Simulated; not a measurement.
Ra57+, 31 electrons, occupied as [Ar] 3d10 4s2 4p1 (the NIST ground configuration). Calculated with a radial shooting solver on a logarithmic mesh with Libxc functionals: Dirac Kohn-Sham, BLYP, spin-unpolarised, spherical densities, finite nucleus; open shells fill j = l - 1/2 first; Fermi nuclear charge, rms radius 5.7211 fm.

Normalised radial functions P(r) = r R(r) (large component), r in bohr:

r,4s1/2,4p1/2
0.001029,0.3005,0.0490
0.001308,0.3506,0.0618
0.001663,0.4053,0.0784
0.002097,0.4611,0.0993
0.002666,0.5191,0.1277
0.003389,0.5725,0.1653
0.004309,0.6140,0.2147
0.005434,0.6329,0.2769
0.006908,0.6172,0.3593
0.008781,0.5491,0.4624
0.01107,0.4176,0.5814
0.01408,0.2019,0.7181
0.0179,-0.0930,0.8517
0.02275,-0.4378,0.9492
0.02869,-0.7534,0.9600
0.03648,-0.9499,0.8197
0.04637,-0.8777,0.4671
0.05848,-0.4610,-0.0810
0.07434,0.2816,-0.7548
0.0945,1.0564,-1.2747
0.1201,1.3771,-1.2840
0.1515,0.8709,-0.5912
0.1926,-0.4102,0.6693
0.2448,-1.7253,1.8218
0.3088,-2.1888,2.1561
0.3925,-1.6519,1.5986
0.499,-0.7615,0.7433
0.6344,-0.2037,0.2045
0.8,-0.0312,0.0327
1.017,-0.0020,0.0022

4s1/2: eigenvalue -3867.7 eV, 3 radial nodes at r = 0.0167, 0.0684, 0.180 bohr, <r> = 0.305 bohr, 90 % of the charge inside 0.433 bohr. 4p1/2: eigenvalue -3735.5 eV, 2 radial nodes at r = 0.0567, 0.171 bohr, <r> = 0.300 bohr, 90 % of the charge inside 0.429 bohr.

Timing: the calculation behind this took 0.07 s (wall time) on one thread (processor not recorded).
